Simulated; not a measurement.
Reactions of C3H9BO2 (`COB(C)OC`).

Computed with an electronic-structure code on PBE0-D4/def2-TZVP structures; ΔE is electronic, products minus reactants. CBS: MP2 limit from def2 TZ/QZ plus the TZ coupled-cluster correction, frozen cores. This one scheme is used for every species. Functionals use def2-TZVPP. Elements past krypton have def2 core potentials. For Br, Ge, In, Na outer-core shells are correlated without core-valence functions, which leaves a few kJ/mol of doubt a bond. Scalar relativity is left out up to krypton. One conformer a species, not always the lowest.

```tsv
reaction	HF/CBS(def2) (kJ/mol)	B2PLYP (kJ/mol)	r2SCAN-D4 (kJ/mol)
`COB(C)OC` + H₂ → `CBOC` + CH₃OH	98	108	119
`COB(C)OC` → `CC(C)B(O)O`	-73	-87	-90
`COB(C)OC` + `[Na][SH]` → `COB(S)OC` + `[CH3][Na]`	173	139	144
`COB(C)OC` + H₂S → `COB(C)S` + CH₃OH	76	63	58
`COB(C)OC` + `NC(O)(O)F` → `COC(N)(O)F` + `COB(C)O`	-5	-7	-7
`COB(C)OC` + NH₃ → `COB(C)N` + CH₃OH	31	30	31
`COB(C)OC` + H₂O → `COB(O)OC` + CH₄	-143	-128	-126
`COB(C)OC` + `[NH2][In]([OH])[Br]` → `COB(N)OC` + `[CH3][In]([OH])[Br]`	-79	-73	-74
`COB(C)OC` + `[OH][GeH2][Br]` → `COB(C)Br` + `C[O][GeH2][OH]`	109	97	99
`COB(C)OC` + H₂O → `COB(C)O` + CH₃OH	-3	0	2
```

Problem. Give the CCSD(T)/CBS values in the same order. (Estimate.)

Solution. The calculation gave: 113, -98, 146, 60, -8, 31, -119, -69, 93, 6 kJ/mol.

Largest T1 diagnostic: 0.013, for `[NH2][In]([OH])[Br]`.

Wall-clock times of runs on species here: PBE0-D4/def2-TZVP vibrational analysis (19 runs), 0.15 s to 5.1 min each. They ran on 2 to 8 threads of various AMD EPYC, Arm Neoverse and Intel Xeon processors (where recorded), plus one NVIDIA H100 GPU for 2 of the runs. Some shared hosts and GPUs; development build.
